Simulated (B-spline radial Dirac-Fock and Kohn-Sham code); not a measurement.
These are calculated numbers from a radial atomic solver; the model is Dirac-Fock energy differences between relaxed states, corrected for Breit and QED terms. Free atoms and ions in their tabulated ground configurations, energies from the vacuum level.

Question: Order these levels by binding energy, lowest first.
A. Mo 3d5/2
B. Ta⁵⁺ 4f5/2
C. Bh⁷⁺ 5f7/2
D. P²⁺ 2p3/2
E. Eu⁵⁺ 4d3/2
F. Pb²⁺ 4f7/2

Answer: B (92.65 eV), C (129.7 eV), F (161.7 eV), D (164.5 eV), E (222.3 eV), A (234.7 eV).

Question: Order these levels by binding energy, lowest first.
A. Po⁶⁺ 2p3/2
B. Lr⁺ 2p3/2
C. Se⁺ 1s
D. Nb⁵⁺ 1s
E. Md⁶⁺ 2s
F. Fr⁺ 2s

Answer: C (12676.7 eV), A (13891.2 eV), F (18652.6 eV), D (19061.1 eV), B (22371.5 eV), E (28498.9 eV).

Question: Order these levels by binding energy, lowest first.
A. Ac⁺ 3s
B. Po²⁺ 3s
C. Pm²⁺ 2p3/2
D. Cu²⁺ 1s
E. Am⁴⁺ 3p1/2
F. Nd⁺ 2p1/2

Answer: B (4188.9 eV), A (5024.7 eV), E (5802.1 eV), C (6478.6 eV), F (6733.6 eV), D (9016.1 eV).

Question: Order these levels by binding energy, lowest first.
A. Kr⁵⁺ 2p3/2
B. Lv 5s
C. Bh²⁺ 4f5/2
D. Fm 4d3/2
E. Hg⁷⁺ 4p1/2
F. Pm³⁺ 3p1/2

Answer: E (806.6 eV), C (851.9 eV), B (972.5 eV), D (1075.4 eV), F (1513.8 eV), A (1759.3 eV).

Question: Order these levels by binding energy, lowest first.
A. Es³⁺ 4p3/2
B. Tm 3d3/2
C. Sn⁶⁺ 3s
D. Lu³⁺ 3p1/2
E. At⁴⁺ 4p1/2
F. Db⁵⁺ 4d3/2

Answer: E (957.8 eV), C (987.6 eV), F (1352.3 eV), A (1377.6 eV), B (1512.8 eV), D (2303.4 eV).
